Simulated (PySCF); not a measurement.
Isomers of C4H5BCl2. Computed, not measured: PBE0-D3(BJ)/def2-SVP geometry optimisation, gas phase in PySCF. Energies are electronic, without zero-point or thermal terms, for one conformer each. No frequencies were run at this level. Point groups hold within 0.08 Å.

Problem. Order them by energy at this level, lowest first, and give relative energies in kcal/mol.
A. `[CH2:1]=[C:2]=[CH:3][CH2:4][B:5]([Cl:6])[Cl:7]` with C2–C3–C4–B5 -103°, C3–C4–B5–Cl6 -124°
B. `CC=C=CB(Cl)Cl`
C. `[CH3:1][C:2]1=[CH:3][C@H:4]1[B:5]([Cl:6])[Cl:7]` with C3–C4–B5–Cl6 -153°
D. `[Cl:1][B:2]([Cl:3])[C@:4]12[CH2:5][C@H:6]1[CH2:7]2` with Cl1–B2–C4–C5 164°
E. `CCC#CB(Cl)Cl`
F. `[CH2:1]=[CH:2]/[CH:3]=[CH:4]\[B:5]([Cl:6])[Cl:7]` with C1–C2–C3–C4 180°
G. `[CH2:1]=[CH:2]/[CH:3]=[CH:4]/[B:5]([Cl:6])[Cl:7]` with C1–C2–C3–C4 180°

Solution. G (0.0), F (2.9), B (10.7), E (11.5), D (13.2), A (19.7), C (27.3).

As drawn, the highest has a three-membered ring, which the lowest lacks. Neighbours under 2.5 kcal/mol apart (CC=C=CB(Cl)Cl and CCC#CB(Cl)Cl; CCC#CB(Cl)Cl and ClB(Cl)[C@]12C[C@H]1C2) can change places with a better method, another conformer or zero-point energy. C=C/C=C/B(Cl)Cl and C=C/C=C\B(Cl)Cl are stereoisomers, 2.9 kcal/mol apart in the conformers taken.

```tsv
SMILES	E (Eh)	E rel (kcal/mol)	dipole (D)	point group	A, B, C (MHz)
C=C/C=C/B(Cl)Cl	-1099.81155	0.0	2.83	Cs	3191, 788.2, 632.1
C=C/C=C\B(Cl)Cl	-1099.80689	2.9	2.56	Cs	3363, 902.2, 711.4
CC=C=CB(Cl)Cl	-1099.79451	10.7	2.60	C1	3289, 840.7, 700.1
CCC#CB(Cl)Cl	-1099.79329	11.5	3.10	near Cs	2820, 740.2, 590.9
ClB(Cl)[C@]12C[C@H]1C2	-1099.79057	13.2	1.90	Cs	2331, 1522, 973.8
C=C=CCB(Cl)Cl	-1099.78021	19.7	1.09	C1	3248, 905.2, 732.2
CC1=C[C@H]1B(Cl)Cl	-1099.76804	27.3	2.56	C1	2577, 1120, 934.6
```

Problem. As an exercise, what shares would exp(−E/RT) give at 1000 K from these electronic energies alone (no entropy, no degeneracies)?

Solution. RT = 1.987 kcal/mol: C=C/C=C/B(Cl)Cl 80.8 %, C=C/C=C\B(Cl)Cl 18.5 %, CC=C=CB(Cl)Cl 0.4 %, CCC#CB(Cl)Cl 0.3 %, ClB(Cl)[C@]12C[C@H]1C2 0.1 %, C=C=CCB(Cl)Cl under 0.1 %, CC1=C[C@H]1B(Cl)Cl under 0.1 %.

Cost: 7 timed runs behind this (PBE0-D3(BJ)/def2-SVP geometry optimisation; inputs of 12 atoms) took 39 s to 2.4 min of wall time each (median 55 s), on one thread of various Arm Neoverse processors (where recorded). Some hosts were shared with other jobs, which can slow a run.
